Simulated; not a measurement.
Molecule: bifluoride, HF2, net charge -1, singlet state. It need not be the lowest isomer of its formula. 
Coordinates optimised at B3LYP-D3(BJ)/def2-TZVP:
SMILES: F.[F-]
```xyz
3

F      0.0000     0.0000    -1.1497
H      0.0000     0.0000     0.0000
F      0.0000     0.0000     1.1497
```
Charge -1, spin multiplicity 1.

Basis-set convergence of Hartree-Fock and MP2 correlation energies (hartree) with the program. Valence correlation only, unless marked. Spin-orbit coupling is left out. Non-relativistic. This anion needs diffuse functions, which these sets lack.

| basis | functions | E(HF) | E(corr, MP2) |
|---|---|---|---|
| cc-pVDZ | 33 | -199.47367 | -0.40235 |
| cc-pVTZ | 74 | -199.55939 | -0.55301 |
| cc-pVQZ | 140 | -199.58375 | -0.61016 |
| cc-pV5Z | 237 | … | … |

**Question.** What belongs in the gaps?

**Answer.** 
- cc-pV5Z, E(HF): -199.59293
- cc-pV5Z, E(corr, MP2): -0.63579
